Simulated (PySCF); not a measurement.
Members of one family of related compounds. Method used: TDDFT CAM-B3LYP/def2-SVPD, vertical, gas phase, core orbitals frozen in the response (PySCF). Geometries: PBE0-D3(BJ)/def2-SVP; one conformer of each isolated species. Triplets are in the Tamm–Dancoff approximation. Relativistic effects are left out although some hold elements past zinc. Ions are computed without counter-ions or solvent.

Question: Rank by computed HOMO–LUMO gap, lowest first.
A. `[NH3]->[Cu+](<-[NH3])(<-[NH3])<-[NH3]` ([Cu(NH3)4]+)
B. `[O+]#[C-]->[Cu+](<-[C-]#[O+])(<-[C-]#[O+])<-[C-]#[O+]` ([Cu(CO)4]+)
C. `[PH3]->[Cu+](<-[PH3])(<-[PH3])<-[PH3]` ([Cu(PH3)4]+)
D. `[AsH3]->[Cu+](<-[AsH3])(<-[AsH3])<-[AsH3]` ([Cu(AsH3)4]+)

Answer: A (7.35 eV), D (9.30 eV), C (9.60 eV), B (10.17 eV).

| SMILES | gap (eV) | f (S1) | S1 (eV) | HOMO (eV) | first f ≥ 0.01 (nm) | S1 mainly |
| --- | --- | --- | --- | --- | --- | --- |
| [NH3]->[Cu+](<-[NH3])(<-[NH3])<-[NH3] | 7.35 | 0.002 | 4.30 | -10.69 | 225 | H-1/H→L (≥96%) |
| [AsH3]->[Cu+](<-[AsH3])(<-[AsH3])<-[AsH3] | 9.30 | 0.000 | 6.12 | -12.32 | 194 | H→L/L+1/L+2 (≥50%) |
| [PH3]->[Cu+](<-[PH3])(<-[PH3])<-[PH3] | 9.60 | 0.000 | 6.30 | -12.45 | 188 | H→L+1/L+2 (≥41%) |
| [O+]#[C-]->[Cu+](<-[C-]#[O+])(<-[C-]#[O+])<-[C-]#[O+] | 10.17 | 0.000 | 6.07 | -15.62 | 193 | H→L (56%) in one of a degenerate set |

H and L stand for HOMO and LUMO. A slash joins orbitals within 0.01 eV of each other, whose weights are summed (≥ marks a lower bound).

- `[NH3]->[Cu+](<-[NH3])(<-[NH3])<-[NH3]`: for S1 the Löwdin share of copper is 84% in HOMO and 43% in LUMO.
- `[AsH3]->[Cu+](<-[AsH3])(<-[AsH3])<-[AsH3]`: Löwdin shares by element: HOMO (one of a set within 0.03 eV) copper 42%, arsenic 34% or more, hydrogen 4% or more (atoms not listed hold the other 20%); LUMO (one of a set within 0.03 eV) arsenic 40% or more, copper 15% (atoms not listed hold the other 45%).
- `[PH3]->[Cu+](<-[PH3])(<-[PH3])<-[PH3]`: Löwdin shares by element: HOMO (one of a set within 0.03 eV) copper 45%, phosphorus 34% or more (atoms not listed hold the other 21%); LUMO copper 31%, phosphorus 20% or more (atoms not listed hold the other 49%).
- `[O+]#[C-]->[Cu+](<-[C-]#[O+])(<-[C-]#[O+])<-[C-]#[O+]`: for S1 the Löwdin share of copper is 73% in HOMO and at most 13% in LUMO (metal-to-ligand charge transfer by this measure).

Cost: 4 timed runs behind this (TDDFT CAM-B3LYP/def2-SVPD; inputs of 9 to 17 atoms) needed 68 s to 5.5 min of wall time each, on one thread of Arm Neoverse V1 or Intel Xeon at 2.5 GHz. The hosts were shared with other jobs, which can slow a run.
